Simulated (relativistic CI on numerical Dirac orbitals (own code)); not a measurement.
Computed by Dirac-Coulomb-Breit CI, orbitals from a KLI potential per configuration, a model potential for QED, unscaled Slater integrals (own radial code, finite nucleus).

CI space (outside the closed core 1s2): 2s2 2p5, 2s 2p6, 2s2 2p4 3s, 2s2 2p4 3p, 2s2 2p4 3d, 2p6 3s, 2p6 3p, 2s 2p5 3s, 2p6 3d, 2s 2p5 3p, 2s2 2p4 4s, 2s 2p5 3d, 2s2 2p4 4p, 2s2 2p4 4d, 2s2 2p4 4f, 2s2 2p3 3s2, 2s2 2p3 3s 3p, 2s2 2p4 5s, 2s2 2p3 3s 3d, 2s2 2p4 5p, 2s2 2p3 3p2, 2s2 2p4 5d, 2s2 2p4 5f, 2s2 2p4 5g, 2s2 2p3 3p 3d, 2s 2p4 3s2, 2s2 2p3 3d2, 2s 2p5 4s, 2s 2p5 4p, 2s 2p5 4d, 2s 2p4 3s 3p, 2s 2p5 4f, 2s 2p4 3s 3d, 2s 2p4 3p2, 2s 2p4 3p 3d, 2s 2p5 5s. Levels of other configurations are missing.

At this charge energies of transitions that change n are usually good to better than 1 %, and those within a shell (Δn = 0) to a few per cent.

Outline of the computed level scheme of Db XCVII. Lowest level of each configuration: 2s2 2p5 2P°_3/2 at 0.0 eV; 2s 2p6 2S_1/2 at 8570.7 eV; 2s2 2p4 3s 4P_5/2 at 16601.3 eV; 2s2 2p4 3p 2D°_5/2 at 16844.9 eV; 2s2 2p4 3d 2F_7/2 at 19282.5 eV; 2s2 2p4 4s 4P_5/2 at 24784.4 eV; 2s2 2p4 4p 2D°_5/2 at 24882.0 eV; 2s 2p5 3s 4P°_5/2 at 25091.0 eV; 2s 2p5 3p 2D_5/2 at 25338.9 eV.

Some strong electric-dipole decays among the lowest 45 levels: 2s2 2p4 3d 2P_3/2 → 2s2 2p5 2P°_3/2 (8.5e+15 s⁻¹); 2s2 2p4 3d 2D_5/2 → 2s2 2p5 2P°_3/2 (7.7e+15 s⁻¹); 2s2 2p4 3d 2D_5/2 → 2s2 2p5 2P°_3/2 (3.9e+15 s⁻¹); 2s2 2p4 3d 2P_1/2 → 2s2 2p5 2P°_3/2 (3.2e+15 s⁻¹); 2s 2p5 3p 2D_5/2 → 2s2 2p5 2P°_3/2 (2.5e+15 s⁻¹); 2s2 2p4 3d 4P_1/2 → 2s2 2p5 2P°_3/2 (1.9e+15 s⁻¹); 2s2 2p4 3s 2P_3/2 → 2s2 2p5 2P°_3/2 (1.5e+15 s⁻¹); 2s 2p5 3s 2P°_1/2 → 2s 2p6 2S_1/2 (1.0e+15 s⁻¹).

LS names give the leading component of a level, which can be under half, so a name can repeat, a term be missing and a line seem to break the LS rules.

Cost: the calculation behind this took 2.1 s of wall time on one thread (processor not recorded).
